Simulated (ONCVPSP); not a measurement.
# LDA (Perdew-Wang 92) ONCV dataset for Mo (Z = 42), scalar-relativistic all-electron reference.

Mo, optimised norm-conserving Vanderbilt (ONCV), made with ONCVPSP 4.0.1 (LDA (Perdew-Wang 92), scalar-relativistic). Core [Kr], reference 4d5 5s0.5 5p0.5. Waves: 5s: rc 2.70 bohr, ncon 4, nbas 8, qcut 2.7 1/bohr, 2 projectors, debl 3.5 Ha; 5p: rc 4.00 bohr, ncon 3, nbas 8, qcut 2.1 1/bohr, 2 projectors, debl 0.5 Ha; 4d: rc 1.85 bohr, ncon 5, nbas 9, qcut 8 1/bohr, 1 projector. Local part: polynomial inside 1.20 bohr (lpopt 5, dvloc0 4 Ha). Core correction: polynomial model core, fcfact 0.5.

All-electron outer shells of the reference configuration (LDA (PZ), scalar-relativistic, ld1.x):

```json
{"shell": "4s", "level (eV)": "-65.12", "outermost node (bohr)": "0.51", "outermost maximum (bohr)": "0.99"}
{"shell": "4p", "level (eV)": "-39.29", "outermost node (bohr)": "0.52", "outermost maximum (bohr)": "1.06"}
{"shell": "5s", "level (eV)": "-4.81", "outermost node (bohr)": "1.34", "outermost maximum (bohr)": "2.89"}
{"shell": "4d", "level (eV)": "-4.59", "outermost node (bohr)": "0.53", "outermost maximum (bohr)": "1.38"}
{"shell": "5p", "level (eV)": "-1.57", "outermost node (bohr)": "1.54", "outermost maximum (bohr)": "4.00"}
```

Problem. Does the generator finish with these settings?

Solution. No. ONCVPSP 4.0.1 stopped with "ERROR pspot: first pseudo wave function has node, program will stop": the optimised pseudo-wave of the first projector has a node, so the radial equation cannot be inverted for a potential. It happened in the s channel.

Cost: the ONCVPSP run behind this lasted 0.45 s of wall time on one thread (processor not recorded).
